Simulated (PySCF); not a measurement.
Structure problem from calculated spectra and properties.

Formula: C5H11OP.

* NMR, other nuclei: isotropic shieldings of nuclei other than C and H, by class: 284 (1 O), 318 (1 P) ppm [GIAO PBE0/pcSseg-1]
* 13C NMR: chemical shifts (computed TMS as zero) by class: 28.0 (1 C), 10.2 (1 C), 9.2 (1 C), 2.8 (1 C), 1.1 (1 C) ppm [GIAO PBE0/pcSseg-1]
* UV, strongest line: among the 8 lowest singlet transitions: S4 at 7.58 eV (164 nm, f = 0.024) [TDDFT PBE0/def2-SVPD]
* UV, first state: lowest singlet excitation: 7.17 eV (173 nm, f = 0.010) [TDDFT PBE0/def2-SVPD]
* Polarisability: 83.5 au [PBE0/def2-SVPD]
* 1H NMR: chemical shifts (computed TMS as zero) by class: 7.10 (1 H), 1.68 (1 H), 1.40 (3 H), 1.13 (1 H), 1.04 (1 H), 0.87 (1 H), 0.70 (1 H), 0.60 (1 H), 0.35 (1 H) ppm [GIAO PBE0/pcSseg-1]
* Triplet: lowest triplet excitation (Tamm–Dancoff): 6.88 eV [TDA PBE0/def2-SVPD]
* Rotational structure: rotational constants A, B, C: 4.860, 1.329, 1.202 GHz [GFN2-xTB]

Gas-phase values; electronic properties from PySCF, density fitting. Levels stand in brackets. Isolated species at its GFN2-xTB geometry (one conformer only). Each NMR value is the plain mean over a class of atoms that symmetry, rotation or inversion makes alike.

Question: What is the compound? Reason from the data.

Answer: Numbering: `[CH3:1][CH2:2][P@H:3](=[O:4])[CH:5]1[CH2:6][CH2:7]1`. 5 carbons fall into 5 classes; from least to most shielded: chain sp3 carbon bound to phosphorus [C2] (28.0 ppm), ring sp3 carbon bound to phosphorus [C5] (10.2 ppm), methyl carbon [C1] (9.2 ppm), three-membered-ring carbon [C7] (2.8 ppm), three-membered-ring carbon [C6] (1.1 ppm). Hydrogen classes from least to most shielded: 1 H on a phosphoryl phosphorus, P3 (7.10 ppm), 1 H on an sp3 carbon bound to phosphorus, C2 (1.68 ppm), 3 H on a methyl carbon, C1 (1.40 ppm, a mean of values up to 0.8 ppm apart in this geometry), 1 H on an sp3 carbon bound to phosphorus, C2 (1.13 ppm), 1 H on a three-membered-ring carbon, C7 (1.04 ppm), 1 H on a three-membered-ring carbon, C6 (0.87 ppm), 1 H on a three-membered-ring carbon, C7 (0.70 ppm), 1 H on a three-membered-ring carbon, C6 (0.60 ppm), 1 H on an sp3 carbon bound to phosphorus, C5 (0.35 ppm). The other shieldings belong to: 284 ppm, phosphoryl oxygen [O4]; 318 ppm, phosphoryl phosphorus [P3]. The optimised geometry has point group C1 and is an asymmetric top. Structure: `CC[P@H](=O)C1CC1`. Computed isomers that give other values at the same levels: `C=CP(C)COC` (13C chemical shifts (computed TMS as zero) by class: 150.6 (1 C), 137.1 (1 C), 76.8 (1 C), 63.1 (1 C), 10.5 (1 C) ppm); `C=C(C)P(C)(C)=O` (13C chemical shifts (computed TMS as zero) by class: 151.1 (1 C), 136.8 (1 C), 21.6 (1 C), 19.1 (2 C) ppm); `CC(C)P1(=O)CC1` (13C chemical shifts (computed TMS as zero) by class: 34.0 (1 C), 18.1 (2 C), 8.2 (2 C) ppm). The assignments are read from this structure; whether some other isomer fits the data as well wasn't checked. The mirror image fits equally.

Shape of the structure used: `[CH3:1][CH2:2][P@H:3](=[O:4])[CH:5]1[CH2:6][CH2:7]1`: C1–C2–P3–O4 -56°, C2–P3–C5–C6 90°.

Wall times with 18 atoms in the input: PBE0/pcSseg-1 NMR shielding (4 runs), 27 s to 1.9 min each; TDDFT PBE0/def2-SVPD, 2.2 min. They ran on one thread (processor not recorded). Each time covers all that its run computed.
